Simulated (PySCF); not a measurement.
# CH9GePSi

CH9GePSi is a small molecule, neutral, singlet. The structure, one conformer, was relaxed in the gas phase by PBE0-D3(BJ)/def2-SVP. No frequency run checks that it is a minimum.

SMILES: [CH3][GeH2][PH][SiH3]

Coordinates in Å:
```
Ge1     1.090    0.984    0.079
C2      1.709   -0.861   -0.091
P3     -1.001    1.203    1.089
Si4    -2.155   -0.168   -0.288
H5      0.980    1.652   -1.307
H6      2.076    1.797    0.942
H7      1.061   -1.426   -0.775
H8      2.737   -0.879   -0.481
H9      1.697   -1.353    0.892
H10    -0.766    0.203    2.084
H11    -1.518   -1.503   -0.516
H12    -2.289    0.525   -1.604
H13    -3.516   -0.389    0.288
```

Shieldings: GIAO PBE0/pcSseg-1. Shifts are against computed references at the same level: C TMS (σ 184.4 ppm), H TMS (σ 31.27 ppm), Si TMS (σ 352.0 ppm). Core levels by delta-SCF with SCAN, pcX-2 on the ionised atom and pcseg-1 elsewhere, spin-free X2C (2p3/2 is the spin-free 2p value less a third of a first-order spin-orbit splitting); from the vacuum level, for chosen atoms.

Task: Give the shieldings and core levels atom by atom.

Result: 
```csv
atoms,bonded to,σ (ppm),δ (ppm),core level (eV)
Ge1,1 C + 1 P + 2 H,1477.0,-,-
C2,1 Ge + 3 H,187.4,-3.0,1s 290.30
P3,1 Ge + 1 Si + 1 H,616.8,-,2p3/2 135.74
Si4,1 P + 3 H,426.8,-74.8,2p3/2 106.66
H5,1 Ge,27.13,4.14,-
H6,1 Ge,26.89,4.38,-
H7 H8 H9,1 C,30.81,0.46,-
H10,1 P,30.42,0.85,-
H11 H12 H13,1 Si,27.14,4.13,-
```

Values are those of this one static structure, with the three H of a rotating XH3 group averaged; atoms that internal rotation interchanges would show their mean in an NMR spectrum.

Task: By CAM-B3LYP/def2-SVPD (TDDFT singlets, Tamm-Dancoff triplets, ionisation by delta-SCF), where does absorption start, and what does vertical ionisation take?

Result: The lowest singlet lies at 6.17 eV (f 0.025), the strongest of the first 6 at 6.41 eV (f 0.073), the lowest triplet at 5.35 eV; vertical ionisation takes 9.09 eV.

Shieldings and excitations lack spin-orbit coupling, which matters at and next to atoms heavier than Zn.

Run times: 3 timed runs behind this (inputs of 13 atoms) needed 16 to 67 s of wall time each, on one thread of Arm Neoverse V1. Among them: PBE0/pcSseg-1 NMR shielding, 16 s; TDDFT CAM-B3LYP/def2-SVPD, 67 s. The times give a sense of scale, and aren't a controlled comparison. The hosts were shared with other jobs.
